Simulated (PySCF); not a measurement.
**Static response to an electric field**

Compound: In(SbMe3)H3, C3H12InSb.
Structure used (PBE0-D3(BJ)/def2-SVP), in Å, numbered top down from 1:
```
atom  x, y, z in Å
In1    0.0252    0.0220   -3.0732
Sb2   -0.0092   -0.0036   -0.0876
C3     1.1290    1.4866    0.9633
C4    -1.8745    0.2353    0.9545
C5     0.7123   -1.7434    0.9481
H6     1.0212    1.3476    2.0482
H7     0.7687    2.4853    0.6804
H8     2.1876    1.3993    0.6820
H9    -2.3225    1.2004    0.6803
H10   -2.5614   -0.5704    0.6606
H11   -1.7054    0.2000    2.0399
H12    0.1208   -2.6182    0.6447
H13    1.7629   -1.9164    0.6783
H14    0.6279   -1.5977    2.0341
H15    1.7593   -0.0278   -3.2307
H16   -0.7901    1.5487   -3.2661
H17   -0.8804   -1.4482   -3.2969
```

Level: CAM-B3LYP/def2-SVPD (PySCF), static field, nuclei fixed, core orbitals frozen in the response. The polarisability tensor in these axes (au):

```
x   122.08  -0.02  -0.35
y    -0.02 122.10  -0.23
z    -0.35  -0.23 145.87
```

Give the principal values, the mean and the anisotropy Δα = √{½[(α1 − α2)² + (α2 − α3)² + (α1 − α3)²]}.

Principal values 122.06, 122.11 and 145.87 au; mean 130.02 au = 19.27 Å³ = 21.44 × 10⁻⁴⁰ C²·m²/J; Δα = 23.79 au (18 % of the mean).

What is the dipole moment, and where does it point?

(-0.05, -0.04, 4.75) D, 4.75 D in size, pointing from the negative to the positive side. Measured along this direction, the outermost atoms are H17, H16 and H15 at the negative end and H11, H14 and H6 at the positive end.

In a dilute gas of rigid molecules at 273 K, how does the orientational term μ²/3kT compare with the electronic polarisability?

In Gaussian units μ²/3kT = 199.71 Å³ against 19.27 Å³, a ratio of 10.37; the Debye molar polarisation (4π/3)N_A(α + μ²/3kT) is 552.4 cm³/mol, leaving out the vibrational part.

Estimate the molar refractivity from the static electronic polarisability.

Lorentz–Lorenz: R = (4π/3)N_A α = 2.5225 cm³/(mol·Å³) × 19.27 Å³ = 48.6 cm³/mol, in the limit of long wavelengths.

Find the Langevin capture rate constant for O2+ (31.990 u) meeting this molecule (283.902 u), k = 2.342 × 10⁻⁹ cm³/s × √(α in Å³ / reduced mass in u).

The reduced mass is 28.75 u, so k = 1.92 × 10⁻⁹ cm³/s. The formula leaves out the permanent dipole, which adds to the capture rate.

In TDDFT the mean static polarisability is Σ f/ω² over all singlet excitations (ω in hartree). How much of it do the 10 lowest give? Their energies (eV) and oscillator strengths: 6.14, 0.0451; 6.14, 0.0444; 6.35, 0.0073; 6.35, 0.0073; 6.59, 0.4178; 6.69, 0.0083; 6.78, 0.0198; 6.79, 0.0211; 6.81, 0.0029; 7.13, 0.2570.

They add up to 13.74 au, 10.6 % of the 130.02 au; the largest single term is 7.12 au, from the state at 6.59 eV. Terms in order: 0.89, 0.87, 0.13, 0.13, 7.12, 0.14, 0.32, 0.34, 0.05, 3.75 au. Higher excitations give the rest. The strengths listed sum to 0.831.

What would n − 1 = 2πNα be for an ideal gas of these molecules at 500 K and 1 atm, electronic part alone?

N = p/kT = 1.4678 × 10¹⁹ cm⁻³, so n − 1 = 2π × N × 19.27 × 10⁻²⁴ cm³ = 1777 × 10⁻⁶ at long wavelengths, for an ideal gas.

Geometry: PBE0-D3(BJ)/def2-SVP; no solvent, vibrations or thermal averaging. Atoms past krypton carry effective core potentials; spin–orbit coupling is left out.

Time and hardware: the TDDFT CAM-B3LYP/def2-SVPD run behind this (17 atoms in its input) took 57 s on one thread of Arm Neoverse V2, with a peak memory of 1.2 GiB. The host was shared, so the time is rough.
